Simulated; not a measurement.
Values are calculated unless marked as measured or tabulated.
Numerical settings for neutral protactinium, [Rn] 5f2 6d1 7s2. Level of theory: Dirac Kohn-Sham, PBEsol, spin-unpolarised, spherical densities, point nucleus; open shells fill j = l - 1/2 first (a radial shooting solver on a logarithmic mesh with Libxc functionals). The defaults (mesh step 0.008 in ln r, mesh end at 40 bohr or more with all orbitals vanishing there, Anderson mixing 0.5 over 9 steps, residual threshold near 1e-9 with the energy settled to 1e-9 hartree or 1e-11 of itself, here a cap of 99 iterations) give E = -27295.284 hartree and 5f5/2 at -2.399 eV in 15 iterations. Run on one thread of a shared host, so times are rough (Arm Neoverse N1): 0.31 s of CPU time, 0.31 s wall, 15 iterations on 2728 mesh points. Changes against that run (0 stands for a change within the tolerance of the run):

setting                    iterations         converged  E (mhartree)  e(5f5/2) (meV)  CPU (s)
mesh step in ln r 0.03             15               yes       +0.0248         -0.0033      0.1
mesh step in ln r 0.005            15               yes             0               0     0.48
mesh step in ln r 0.08              2                no      diverged               -     0.03
mesh end (bohr) 5                  14  level above zero          +406       +5.06e+03     0.22
mesh end (bohr) 2                  13  level above zero      +3.6e+04       +8.55e+04      0.2
residual threshold 1e-13           24               yes             0               0     0.39
residual threshold 0.001            8               yes             0           -2.64     0.22
mixing 2.5                         22               yes             0               0     0.44
linear mixing, mixing 0.2          88               yes             0               0      1.2
linear mixing, mixing 0.5          30               yes             0               0     0.47
mixing history 2                   20               yes             0               0     0.36
iteration cap 3                     3                no         +23.9       -1.68e+03     0.09

Settled on a wrong energy, with an occupied level pushed above zero by the early mesh end: mesh end (bohr) 5 (+0.406 hartree); mesh end (bohr) 2 (+36 hartree). Apart from these: no run marked as converged misses the energy by more than 1 mhartree. A mesh that ends early acts as a hard wall.
